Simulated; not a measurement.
Total energies of Au(NCMe)(SH) (C₂H₄AuNS) from the program at r2SCAN-D4/def2-TZVP, gas phase (1 Eh = 27.2114 eV = 2625.5 kJ/mol). The reference geometry is relaxed at PBE-D4/def2-SVP.

```csv
state,geometry,energy (Eh)
charge 0 singlet,reference,-667.36381
charge 1 doublet,reference,-667.08165
free Au atom (doublet),–,-135.75895
free N atom (quartet),–,-54.58101
free C atom (triplet),–,-37.83292
free H atom (doublet),–,-0.49993
free S atom (triplet),–,-398.08366
```

In the def2 sets Au takes a core potential; there is no spin–orbit coupling.

Task: Work out the vertical ionisation energy to the doublet.

Result: E(charge 1 doublet) − E(charge 0 singlet) = -667.08165 − (-667.36381) = 0.28216 Eh = 7.68 eV. For comparison, −ε of the highest occupied level is 4.86 eV at this level, 2.82 eV less.

Task: What is the binding energy per atom against free atoms?

Result: Atoms: 1 × (-135.75895) + 1 × (-54.58101) + 2 × (-37.83292) + 4 × (-0.49993) + 1 × (-398.08366) = -666.08918 Eh. Binding: -666.08918 − (-667.36381) = 1.27463 Eh = 34.68 eV, or 3.85 eV for each of 9 atoms (no zero-point energy, no counterpoise term).

Timing: of two timed runs behind this (r2SCAN-D4/def2-TZVP single point; inputs of 9 atoms), the shorter needed 2.1 s of wall time and the longer 3.6 s, on 4 threads of Intel Xeon Platinum 8581C. The hosts were shared, so the times are rough. The program was a development build.
